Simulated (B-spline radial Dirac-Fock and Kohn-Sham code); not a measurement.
Method: Dirac-Fock (average of configuration) total-energy differences with a finite nucleus, the Breit interaction including its frequency dependence, and self-energy and vacuum-polarisation corrections. Computed with a radial B-spline solver. Free neutral atoms.

**Question.** Order these X-ray lines by photon energy, lowest first.
A. Po Kβ2''
B. Re Kβ3
C. Pt Kα1
D. W Kβ1
E. Bi Kβ3
F. Os Kβ3

**Answer.** C (66826.4 eV), D (67236.1 eV), B (68987.2 eV), F (71070.3 eV), E (86819.9 eV), A (92235.9 eV).
